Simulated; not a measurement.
Tc, 43 electrons, occupied as [Kr] 4d5 5s2. Calculated with a radial shooting solver on a logarithmic mesh with Libxc functionals: Dirac Kohn-Sham, XLYP, spin-unpolarised, spherical densities, finite nucleus; open shells fill j = l - 1/2 first; Fermi nuclear charge, rms radius 4.4112 fm.

Normalised radial functions P(r) = r R(r) (large component), r in bohr:

r           5p1/2
0.002146   0.0007
0.002908   0.0011
0.003941   0.0018
0.005342   0.0029
0.007298   0.0048
0.00989    0.0077
0.0134     0.0124
0.01817    0.0196
0.02462    0.0300
0.03337    0.0438
0.04522    0.0595
0.06129    0.0724
0.08306    0.0733
0.1126     0.0507
0.1538    -0.0033
0.2084    -0.0718
0.2825    -0.1145
0.3828    -0.0828
0.5188     0.0299
0.7031     0.1553
0.9529     0.1860
1.291      0.0663
1.75      -0.1508
2.372     -0.3581
3.215     -0.4722
4.392     -0.4623
5.952     -0.3559
8.067     -0.2105
10.93     -0.0863
14.82     -0.0244

5p1/2 (empty): eigenvalue -1.466 eV, 3 radial nodes at r = 0.151, 0.485, 1.43 bohr, <r> = 4.79 bohr, 90 % of the charge inside 7.52 bohr.

Run time: the run behind this took 0.2 s of wall time on one thread of Arm Neoverse N1. The host was shared, so the time is rough.
